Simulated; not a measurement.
Program: an electronic-structure code. Geometries: PBE0-D4/def2-TZVP. ΔE: electronic, gas phase. CBS: MP2 limit from def2 TZ/QZ plus the TZ coupled-cluster correction, frozen cores. DFT in def2-TZVPP. B3LYP here is the variant with VWN-RPA as its local correlation; programs differ in this. HSE06 is defined as in plane-wave codes. For Se outer-core shells are correlated without core-valence functions, which leaves a few kJ/mol of doubt a bond. Scalar relativity is left out up to krypton. One conformer a species, not always the lowest.

Reaction (ligand exchange at a B–C bond): `BCB(B)F` + `O=C[SeH]` → `B[Se]C=O` + `BB(C)F`

```tsv
level	ΔE (kJ/mol)	difference from CCSD(T)/CBS
LDA (SPW92)	-76.1	4.1
PBE-D4	-76.6	3.6
revPBE-D4	-74.9	5.3
BLYP-D4	-74.4	5.8
B97M-V	-73.8	6.4
PBE0-D4	-76.4	3.8
B3LYP-D4	-74.8	5.4
r2SCANh-D4	-76.2	4.0
HSE06-D4	-76.6	3.6
BHLYP-D4	-74.8	5.4
CAM-B3LYP-D4	-73.1	7.1
ωB97X-V	-73.5	6.7
ωB97M-V	-73.6	6.6
B2PLYP	-78.0	2.2
PBE-QIDH	-78.7	1.5
PBE	-76.8	3.4
revPBE	-76.1	4.1
BLYP	-74.8	5.4
r2SCAN	-76.1	4.1
PBE0	-76.7	3.5
B3LYP	-75.0	5.2
r2SCANh	-76.4	3.8
r2SCAN0	-76.6	3.6
HSE06	-76.8	3.4
BHLYP	-74.4	5.8
LC-ωPBE	-72.9	7.3
HF/def2-SVP	-69.6	10.6
MP2/def2-SVP	-77.5	2.7
CCSD/def2-SVP	-74.1	6.1
CCSD(T)/def2-SVP	-76.1	4.1
HF/def2-TZVPP	-71.2	9.0
MP2/def2-TZVPP	-81.9	-1.7
SCS-MP2/def2-TZVPP	-78.8	1.4
CCSD/def2-TZVPP	-77.2	3.0
CCSD(T)/def2-TZVPP	-79.4	0.8
MP2/def2-QZVPP	-82.0	-1.8
SCS-MP2/def2-QZVPP	-78.8	1.4
HF/CBS(def2)	-70.1	10.1
MP2/CBS(def2)	-82.7	-2.5
CCSD/CBS(def2)	-77.9	2.3
CCSD(T)/CBS	-80.2	0
```

Largest T1 diagnostic among the species: 0.016.

Leaving LDA and LC-ωPBE aside and taking each functional with its dispersion term where it has one, the values spread over 5.6 kJ/mol, from PBE-QIDH to CAM-B3LYP-D4. In def2-TZVPP, CCSD(T) changes the Hartree–Fock value by −8.2 kJ/mol (the triples alone add −2.3 kJ/mol) and MP2 changes it by −10.6 kJ/mol.

CCSD(T)/CBS has its own doubt, a few kJ/mol and more with outer-core shells, so smaller differences from it don't rank the levels.

Wall-clock times of runs on species here (5 to 11 atoms): revPBE-D4/def2-TZVPP single point (4 runs), 1.7 to 3 s each; LC-wPBE/def2-TZVPP single point (4 runs), 1.9 to 3.8 s each; CAM-B3LYP-D4/def2-TZVPP single point (4 runs), 2.3 to 4.7 s each; wB97X-V/def2-TZVPP single point (4 runs), 5.5 to 12 s each; MP2/def2-QZVPP single point (4 runs), 14 to 34 s each; PBE0-D4/def2-TZVP vibrational analysis (4 runs), 69 s to 3.6 min each. They ran on 2 threads of various AMD EPYC and Arm Neoverse processors. The hosts were shared with other jobs. The program was a development build.
